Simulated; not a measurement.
Reactions of C2H6AlBr (`[CH3][AlH][CH2]Br`).

Computed with an electronic-structure code on PBE0-D4/def2-TZVP structures; ΔE is electronic, products minus reactants. CBS: MP2 limit from def2 TZ/QZ plus the TZ coupled-cluster correction, frozen cores. This one scheme is used for every species. def2 core potentials past Kr. For Br, Sn outer-core shells are correlated without core-valence functions, which leaves a few kJ/mol of doubt a bond. Scalar relativity is left out up to krypton. One conformer a species, not always the lowest. Close contacts that the SMILES don't draw, and that count in the energies: Br···B 2.47 Å in `CBCBr`; Br···Al 2.72 Å in `[OH][AlH][CH2]Br`; S···Al 2.50 Å in `[CH3][AlH][CH2]S`.

Q: Order these by ΔE at CCSD(T)/CBS, lowest first. (An estimate is asked.)
A. `[CH3][AlH][CH2]Br` + `O[SiH2]O` → `[CH3][AlH][O][SiH2]O` + `CBr`
B. `[CH3][AlH][CH2]Br` + `BB(C)O` → `[OH][AlH][CH2]Br` + `BB(C)C`
C. `[CH3][AlH][CH2]Br` + CH₃SH → `[CH3][AlH][CH2]S` + `CBr`
D. `[CH3][AlH][CH2]Br` + `CBNC[SiH3]` → `[CH3][AlH][NH]C[SiH3]` + `CBCBr`
E. `[CH3][AlH][CH2]Br` + `[SnH4]` → `[CH3][AlH][SnH3]` + `CBr`
F. `[CH3][AlH][CH2]Br` + `CBC=O` → `[CH3][AlH][CH]=O` + `CBCBr`
G. `[CH3][AlH][CH2]Br` + H–F → `FCBr` + `[CH3][AlH2]`

A: A (-39.7 kcal/mol), E (-11.6 kcal/mol), B (-7.0 kcal/mol), C (-4.6 kcal/mol), F (-0.7 kcal/mol), D (+7.4 kcal/mol), G (+23.8 kcal/mol).

Largest T1 diagnostic: 0.016, for `CBC=O`.

Wall times of runs on species here (2 to 15 atoms): PBE0-D4/def2-TZVP relaxation (19 runs), 0.76 s to 2.5 min each; PBE0-D4/def2-TZVP vibrational analysis (15 runs), 1.2 s to 5.1 min each. They ran on 2 to 4 threads of various AMD EPYC, Arm Neoverse and Intel Xeon processors (where recorded). Some hosts were shared, so the times are rough. The program was a development build.
